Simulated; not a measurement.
Results of a calculation; reference values are marked as such.
All-electron atom: the actinium ion Ac41+ in [Kr] 4d10 4f1.5 5s0.5 (fractional occupations, a model configuration). Level of theory: Dirac Kohn-Sham, LDA (Slater exchange, Perdew-Wang correlation), spin-unpolarised, spherical densities, point nucleus; open shells fill j = l - 1/2 first (a radial shooting solver on a logarithmic mesh with Libxc functionals).

Unscreened Slater integrals over Kohn-Sham orbitals (hartree). Large and small components are both included. Empty in this configuration: 4f7/2.

\begin{tabular}{lr}
integral & value \\ \hline
F0(5s1/2,5s1/2) & 1.5691 \\
F0(5s1/2,4f5/2) & 1.8876 \\
G3(5s1/2,4f5/2) & 0.19465 \\
F0(5s1/2,4d5/2) & 1.8560 \\
G2(5s1/2,4d5/2) & 0.22046 \\
F0(5s1/2,4d3/2) & 1.8660 \\
G2(5s1/2,4d3/2) & 0.21224 \\
F0(5s1/2,4f7/2) & 1.8832 \\
G3(5s1/2,4f7/2) & 0.19716 \\
F0(4f5/2,4f5/2) & 2.8809 \\
F2(4f5/2,4f5/2) & 1.5405 \\
F4(4f5/2,4f5/2) & 1.0093 \\
F0(4f5/2,4d5/2) & 2.7167 \\
F2(4f5/2,4d5/2) & 1.3444 \\
F4(4f5/2,4d5/2) & 0.86982 \\
G1(4f5/2,4d5/2) & 1.3409 \\
G3(4f5/2,4d5/2) & 0.93296 \\
G5(4f5/2,4d5/2) & 0.68785 \\
F0(4f5/2,4d3/2) & 2.7525 \\
F2(4f5/2,4d3/2) & 1.3698 \\
G1(4f5/2,4d3/2) & 1.4058 \\
G3(4f5/2,4d3/2) & 0.97082 \\
F0(4f5/2,4f7/2) & 2.8653 \\
F2(4f5/2,4f7/2) & 1.5346 \\
F4(4f5/2,4f7/2) & 1.0060 \\
G2(4f5/2,4f7/2) & 1.5188 \\
G4(4f5/2,4f7/2) & 0.99610 \\
G6(4f5/2,4f7/2) & 0.73047 \\
F0(4d5/2,4d5/2) & 2.6251 \\
F2(4d5/2,4d5/2) & 1.3348 \\
F4(4d5/2,4d5/2) & 0.90774 \\
F0(4d5/2,4d3/2) & 2.6556 \\
F2(4d5/2,4d3/2) & 1.3467 \\
G2(4d5/2,4d3/2) & 1.3366 \\
G4(4d5/2,4d3/2) & 0.90932 \\
F0(4d5/2,4f7/2) & 2.7041 \\
F2(4d5/2,4f7/2) & 1.3452 \\
F4(4d5/2,4f7/2) & 0.87271 \\
G1(4d5/2,4f7/2) & 1.3556 \\
G3(4d5/2,4f7/2) & 0.94287 \\
G5(4d5/2,4f7/2) & 0.69511 \\
F0(4d3/2,4d3/2) & 2.6877 \\
F2(4d3/2,4d3/2) & 1.3613 \\
F0(4d3/2,4f7/2) & 2.7392 \\
F2(4d3/2,4f7/2) & 1.3700 \\
G3(4d3/2,4f7/2) & 0.97015 \\
G5(4d3/2,4f7/2) & 0.71285 \\
F0(4f7/2,4f7/2) & 2.8501 \\
F2(4f7/2,4f7/2) & 1.5291 \\
F4(4f7/2,4f7/2) & 1.0031 \\
F6(4f7/2,4f7/2) & 0.73563 \\
\end{tabular}

Timing: the run behind this needed 0.12 s of wall time on one thread (processor not recorded).
